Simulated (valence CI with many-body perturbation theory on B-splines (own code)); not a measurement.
**Rg XXX: electric-dipole lines**

Method: configuration interaction combined with many-body perturbation theory (CI+MBPT): four valence electrons over a frozen Dirac-Fock core [Xe] 4f14 5d10, a basis of 7 s, 7 p, 7 d, 7 f, 4 g, 2 h functions for each j, with the one-electron correlation potential Σ1, the two-electron term Σ2, the three-electron term Σ3, Breit, model QED; selected CI, second order for the rest, scaled by the run's own slope (own B-spline code, finite nucleus).

No measured spectrum was set against this ion. As an estimate, large intervals hold to a few tenths of a per cent, small ones and those within an open d or f shell to about a per cent. The start configuration was taken from a lighter ion of the sequence.

Lines 51 to 100 of 568 in falling wavelength, among levels below 39.529 eV, chosen from the strongest by gf and those to the six lowest levels. Wavelengths and rates use the calculated energies. Electric multipoles are in the length gauge, E1 and E2 with the static RPA response of the core. Weak lines are less certain than strong ones. Lines between different terms over intervals too small for the method are left out, as are lines whose strength nearly cancels. Where a level lies close to another of its J and parity, the split of strength between their lines is uncertain. The highest levels of a list are the least certain.

Levels are named by their leading jj configuration (3d3/2^4 stands for four electrons in 3d with j = 3/2), which in mixed levels can hold well under half, so a name can repeat and another be missing. Letters in brackets count levels of one name in rising energy.

| λ vac (nm) | Upper | Lower | A (s⁻¹) | log gf | Branch % |
| --- | --- | --- | --- | --- | --- |
| 241.6 | (5f5/2 5f7/2^2 6s) J=4 [d] | (5f5/2^2 5f7/2^2) J=5 [d] | 7.12e+03 | -4.25 | 4.0 |
| 240.9 | (5f5/2 5f7/2^3) J=4 [g] | (5f5/2 5f7/2^2 6s) J=3 [e] | 2.86e+03 | -4.65 | 0.6 |
| 239.5 | (5f5/2 5f7/2^2 6s) J=6 [b] | (5f5/2^2 5f7/2^2) J=6 [b] | 3.72e+03 | -4.38 | 2.9 |
| 238.5 | (5f7/2^3 6s) J=7 | (5f5/2 5f7/2^3) J=7 [b] | 3.40e+03 | -4.36 | 1.2 |
| 230.7 | (5f7/2^4) J=4 | (5f7/2^3 6s) J=4 [a] | 3.89e+03 | -4.55 | 0.9 |
| 230.0 | (5f5/2^2 5f7/2^2) J=6 [d] | (5f5/2^2 5f7/2 6s) J=5 [b] | 2.83e+03 | -4.54 | 10.0 |
| 227.8 | (5f5/2^2 5f7/2 6s) J=3 [a] | (5f5/2^3 5f7/2) J=3 [b] | 4.42e+03 | -4.62 | 8.2 |
| 227.4 | (5f7/2^3 6s) J=5 [b] | (5f5/2 5f7/2^3) J=6 [c] | 8.75e+03 | -4.13 | 1.7 |
| 226.9 | (5f5/2^2 5f7/2 6s) J=5 [d] | (5f5/2^3 5f7/2) J=4 [c] | 3.94e+03 | -4.48 | 4.5 |
| 226.4 | (5f5/2 5f7/2^2 6s) J=4 [d] | (5f5/2^2 5f7/2^2) J=5 [c] | 1.08e+04 | -4.13 | 6.1 |
| 225.3 | (5f7/2^2 6s^2) J=6 | (5f5/2 5f7/2^2 6s) J=6 [d] | 8.76e+03 | -4.06 | 2.6 |
| 220.3 | (5f5/2 5f7/2^2 6s) J=3 [c] | (5f5/2^2 5f7/2^2) J=4 [d] | 6.55e+03 | -4.48 | 2.0 |
| 219.0 | (5f5/2 5f7/2^3) J=7 [b] | (5f5/2 5f7/2^2 6s) J=7 [a] | 2.22e+03 | -4.62 | 15.0 |
| 218.0 | (5f5/2 5f7/2^3) J=7 [c] | (5f5/2 5f7/2^2 6s) J=7 [b] | 2.66e+03 | -4.55 | 1.4 |
| 217.9 | (5f5/2 5f7/2^2 6s) J=8 [b] | (5f5/2^2 5f7/2^2) J=8 [c] | 1.85e+04 | -3.65 | 12.9 |
| 214.9 | (5f7/2^3 6s) J=5 [a] | (5f5/2 5f7/2^3) J=4 [b] | 2.89e+03 | -4.66 | 1.3 |
| 212.5 | (5f7/2^3 6s) J=2 [b] | (5f5/2 5f7/2^3) J=2 [d] | 9.40e+03 | -4.50 | 0.9 |
| 212.4 | (5f5/2 5f7/2^2 6s) J=5 [c] | (5f5/2^2 5f7/2^2) J=6 [c] | 4.81e+03 | -4.45 | 1.7 |
| 212.2 | (5f5/2^3 6s) J=1 | (5f5/2^4) J=2 | 3.68e+04 | -4.13 | 100.0 |
| 208.8 | (5f5/2 5f7/2^3) J=4 [b] | (5f5/2^2 5f7/2 6s) J=4 [d] | 5.22e+03 | -4.51 | 2.4 |
| 207.3 | (5f5/2 5f7/2^2 6s) J=4 [d] | (5f5/2^2 5f7/2^2) J=4 [d] | 4.74e+03 | -4.56 | 2.7 |
| 207.1 | (5f5/2 5f7/2^2 6s) J=5 [b] | (5f5/2^2 5f7/2^2) J=6 [b] | 8.33e+03 | -4.23 | 4.0 |
| 206.2 | (5f5/2^2 5f7/2^2) J=7 [c] | (5f5/2^2 5f7/2 6s) J=6 [b] | 2.25e+03 | -4.67 | 23.7 |
| 205.9 | (5f7/2^3 6s) J=3 | (5f5/2 5f7/2^3) J=2 [d] | 7.18e+03 | -4.50 | 0.5 |
| 205.2 | (5f7/2^2 6s^2) J=4 | (5f5/2 5f7/2^2 6s) J=5 [d] | 4.34e+03 | -4.61 | 2.4 |
| 203.6 | (5f5/2 5f7/2^2 6s) J=6 [c] | (5f5/2^2 5f7/2^2) J=6 [c] | 3.08e+03 | -4.60 | 5.7 |
| 203.3 | (5f5/2^2 5f7/2 6s) J=5 [c] | (5f5/2^3 5f7/2) J=4 [b] | 1.08e+04 | -4.13 | 13.5 |
| 202.5 | (5f5/2^2 5f7/2 6s) J=4 [d] | (5f5/2^3 5f7/2) J=4 [c] | 1.54e+04 | -4.07 | 11.8 |
| 199.5 | (5f7/2^3 6s) J=5 [b] | (5f5/2 5f7/2^3) J=6 [b] | 7.46e+03 | -4.31 | 1.4 |
| 198.2 | (5f5/2^3 6s) J=5 | (5f5/2^4) J=4 | 3.65e+02 | -5.63 | 87.2 |
| 197.3 | (5f5/2 5f7/2^2 6s) J=5 [a] | (5f5/2^2 5f7/2^2) J=5 [a] | 7.79e+03 | -4.30 | 7.5 |
| 197.2 | (5f7/2^3 6s) J=6 | (5f5/2 5f7/2 6s^2) J=6 | 5.72e+03 | -4.36 | 2.9 |
| 195.9 | (5f5/2^3 5f7/2) J=5 [b] | (5f5/2^3 6s) J=4 | 1.02e+03 | -5.19 | 59.4 |
| 192.0 | (5f7/2^4) J=6 | (5f7/2^3 6s) J=5 [a] | 4.13e+03 | -4.53 | 1.0 |
| 191.7 | (5f5/2^2 5f7/2 6s) J=3 [d] | (5f5/2^3 5f7/2) J=4 [b] | 1.13e+04 | -4.36 | 6.7 |
| 191.3 | (5f5/2^3 6s) J=2 [a] | (5f5/2^4) J=2 | 3.61e+04 | -4.00 | 100.0 |
| 191.1 | (5f7/2^3 6s) J=2 [b] | (5f5/2 5f7/2^3) J=3 [d] | 2.01e+04 | -4.26 | 2.0 |
| 191.0 | (5f5/2 5f7/2^3) J=7 [a] | (5f5/2^2 5f7/2 6s) J=6 [b] | 3.46e+03 | -4.55 | 20.7 |
| 191.0 | (5f5/2 5f7/2^3) J=4 [f] | (5f5/2 5f7/2^2 6s) J=3 [b] | 4.33e+03 | -4.67 | 0.8 |
| 190.2 | (5f7/2^2 6s^2) J=6 | (5f5/2 5f7/2^2 6s) J=7 [c] | 2.82e+04 | -3.70 | 8.3 |
| 190.1 | (5f5/2 5f7/2^2 6s) J=9 | (5f5/2^2 5f7/2^2) J=10 | 2.50e+03 | -4.59 | 4.0 |
| 190.0 | (5f5/2 5f7/2^2 6s) J=4 [f] | (5f5/2^2 5f7/2^2) J=5 [e] | 6.59e+03 | -4.49 | 1.7 |
| 188.9 | (5f5/2 5f7/2 6s^2) J=3 | (5f5/2^2 5f7/2 6s) J=2 [c] | 8.81e+03 | -4.48 | 8.2 |
| 185.8 | (5f7/2^3 6s) J=3 | (5f5/2 5f7/2^3) J=3 [d] | 1.89e+04 | -4.17 | 1.4 |
| 182.9 | (5f5/2 5f7/2^2 6s) J=5 [c] | (5f5/2^2 5f7/2^2) J=6 [b] | 5.98e+03 | -4.48 | 2.2 |
| 182.2 | (5f7/2^4) J=5 | (5f5/2 5f7/2^2 6s) J=6 [d] | 9.32e+03 | -4.29 | 4.2 |
| 182.1 | (5f5/2 5f7/2^2 6s) J=4 [f] | (5f5/2^2 5f7/2^2) J=3 [e] | 1.84e+04 | -4.08 | 4.8 |
| 179.9 | (5f5/2 5f7/2^2 6s) J=7 [c] | (5f5/2^2 5f7/2^2) J=6 [c] | 7.79e+03 | -4.25 | 6.4 |
| 178.2 | (5f5/2 5f7/2 6s^2) J=6 | (5f5/2^2 5f7/2 6s) J=5 [d] | 1.30e+04 | -4.09 | 13.0 |
| 177.4 | (5f5/2^2 5f7/2 6s) J=1 [a] | (5f5/2^3 5f7/2) J=2 [a] | 1.68e+04 | -4.63 | 29.3 |

Question: How does gf follow from A for the line at 197.3 nm?

Answer: gf = 1.4992 × (2J+1)_upper × A / σ², with σ = 50679 cm⁻¹ and 2J+1 = 11: gf = 5.01e-05.

The run behind this needed 3.7 min on one thread of Intel Xeon at 2.3 GHz. The host was shared, so the time is rough.
